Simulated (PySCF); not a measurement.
The bridging unit E of a thiophene-heterole dimer is swapped. All species are isolated molecules in the gas phase. One relaxed conformer stands for each flexible species; it need not be the lowest. Strings in code marks are SMILES.

Calculation: PBE-D3(BJ)/def2-TZVP // PBE0-D3(BJ)/def2-SVP run with PySCF 2.14.0. Excitations are Tamm–Dancoff values on a coarser integration grid. The basis has no diffuse functions, so Rydberg states are missing or too high.

```tsv
species	T1 excitation (TDA) (eV)	brightest of the four lowest singlets (TDA) (eV)
E = C (`C1=CCC(c2cccs2)=C1` (C–C–C–S torsion 0°))	2.17	3.77
E = [GeH2] (`C1=[CH][GeH2][C](c2cccs2)=C1` (Ge–C–C–S torsion 180°))	1.97	3.47
E = [GaH] (`C1=[C](c2cccs2)[GaH][CH]=C1` (Ga–C–C–S torsion 180°))	1.45	(withheld)
E = S(=O)(=O) (`C1(c2cccs2)S(C=CC=1)(=O)=O` (S–C–C–S torsion 180°))	1.89	(withheld)
E = C(C)(C) (`C1=C(c2sccc2)C(C=C1)(C)C` (C–C–C–S torsion 179°))	(withheld)	3.86
E = [Si](F)(F) (`F[Si]1(F)C=CC=C1c1cccs1` (Si–C–C–S torsion 180°))	1.76	3.17
```

**Question.** Some entries are withheld; supply them.

**Answer.** 
- E = [GaH] (`C1=[C](c2cccs2)[GaH][CH]=C1` (Ga–C–C–S torsion 180°)), brightest of the four lowest singlets (TDA) (eV): 2.28
- E = S(=O)(=O) (`C1(c2cccs2)S(C=CC=1)(=O)=O` (S–C–C–S torsion 180°)), brightest of the four lowest singlets (TDA) (eV): 3.28
- E = C(C)(C) (`C1=C(c2sccc2)C(C=C1)(C)C` (C–C–C–S torsion 179°)), T1 excitation (TDA) (eV): 2.15
